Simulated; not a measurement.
Mulliken charges of CH2InNO, SMILES `O=C=[N][InH2]` from ωB97M-V/def2-TZVPP (PBE0-D4/def2-TZVP geometry).

| atom | x (Å) | y (Å) | z (Å) | charge (e) |
| --- | --- | --- | --- | --- |
| O1 | 1.289 | -2.079 | 1.494 | -0.280 |
| C2 | 0.894 | -1.344 | 0.673 | 0.296 |
| N3 | 0.522 | -0.623 | -0.212 | -0.452 |
| In4 | -0.658 | 1.010 | -0.571 | 0.565 |
| H5 | -0.637 | 1.425 | -2.220 | -0.067 |
| H6 | -1.410 | 1.611 | 0.836 | -0.064 |

By hand: the dipole of these point charges (1 e Å = 4.8032 D).

Σ q r = (-0.571, 0.838, -0.351) e Å, of length 1.073 e Å = 5.15 D.

How does the dipole of the full density compare? (Estimate.)

The program gave: (-0.432, 0.640, -0.289) e Å, 3.96 D; the point charges give 1.30 times that, at 1° from its direction.

Point charges leave out the atoms' own dipoles, such as those of lone pairs, and Mulliken's split depends on the basis, so the two needn't agree.

Wall times of runs on this molecule (6 atoms): PBE0-D4/def2-TZVPP single point, 0.8 s; PBE0-D4/def2-TZVP vibrational analysis, 26 s. They ran on 4 threads of Intel Xeon 6975P-C. The hosts were shared, so the times are rough. The program was a development build.
